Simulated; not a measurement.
input.yaml

```yaml
crystal:
  periodic: [false, false, false]
  atoms:
    - { symbol: Sn, position_ang: [-0.243045, 0.0, -0.226684] }
    - { symbol: Cl, position_ang: [0.010319, 0.0, 2.732302] }
    - { symbol: H, position_ang: [1.443782, 0.0, 0.000486] }
    - { symbol: H, position_ang: [-0.79828, 1.449684, -0.94482] }
    - { symbol: H, position_ang: [-0.79828, -1.449684, -0.94482] }
    - { symbol: H, position_ang: [-1.836595, 0.0, 0.958641] }
    - { symbol: H, position_ang: [-1.333697, 0.0, 1.742695] }
basis:
  gaussian: { orbitals: def2-mTZVP }
hamiltonian:
  xc: b3lyp
  dispersion: d4
md:
  timestep: 0.5
  n_steps: 200
  ensemble: nve
  temperature: 100.0
  initial_velocities: maxwell_boltzmann
  seed: 11390
```

Command:

```bash
$ dft run input.yaml --threads 1 --pin off --max-ram 2048MiB --backend cpu --events-out ev --progress --plain --runs-dir out
```

Hardware: 1 thread of Arm Neoverse V1 (shared host).

Roughly how long does this run take, and how much memory?

9.8 min, with a peak of 0.14 GiB, for 201 ionic steps.
